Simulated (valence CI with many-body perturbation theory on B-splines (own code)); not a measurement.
Results of a calculation; reference values are marked as such.
# Hyperfine factors and g values of Bk LXXVII

Level of theory: relativistic CI+MBPT: three valence electrons over a frozen Dirac-Fock core [Ar], a basis of 9 s, 9 p, 10 d, 8 f, 5 g, 3 h, 1 i functions for each j, with the one-electron correlation potential Σ1, the two-electron term Σ2, the three-electron term Σ3, Breit, model QED; selected CI, second order for the rest (own B-spline code, finite nucleus).

No measured spectrum was set against this ion. As an estimate, large intervals hold to a few tenths of a per cent, small ones and those within an open d or f shell to about a per cent. Only levels of the ground parity were solved; by the run's estimate the other parity begins above the list, which can be wrong where configurations are misplaced.

A/g_I is the dipole constant over the nuclear g factor μ/I (μ in nuclear magnetons, uniformly magnetised nucleus), B/Q the quadrupole constant per barn. Both hold the static response of the core; the bare values leave it out. Large factors of s and p1/2 electrons are usually good to 5 to 10 %; those of open d and f shells near neutrality can be off by tens of per cent, and small factors of p3/2, d and f electrons come from cancelling terms and can be off by a factor of two or in sign, in half-filled shells by more. B is blank for J = 1/2, where it vanishes, and for nearly pure S terms. Energies count from the lowest level.

Levels are named by their leading jj configuration (3d3/2^4 stands for four electrons in 3d with j = 3/2), which in mixed levels can hold well under half, so a name can repeat and another be missing. Letters in brackets count levels of one name in rising energy.

```
                    Level  E (cm⁻¹)      g  A/g_I (MHz)  A/g_I bare  B/Q (MHz/b)  B/Q bare
          (3d3/2^3) J=3/2         0  0.751       290000      289000      -206000   -207000
(3d3/2^2 3d5/2) J=5/2 [a]   2024800  1.049       161000      162000      -113000   -113000
    (3d3/2^2 3d5/2) J=3/2   2092400  1.134       129000      131000       -24000    -24000
    (3d3/2^2 3d5/2) J=9/2   2118400  1.007       186000      187000       219000    219000
    (3d3/2^2 3d5/2) J=7/2   2135400  1.014       180000      181000        94200     94200
    (3d3/2^2 3d5/2) J=1/2   2153500  1.747      -142000     -136000                       
(3d3/2^2 3d5/2) J=5/2 [b]   2442400  1.180       110000      112000       350000    351000
```

Time and hardware: the calculation behind this needed 29 s on one thread of Arm Neoverse V1. The host was shared, so the time is rough.
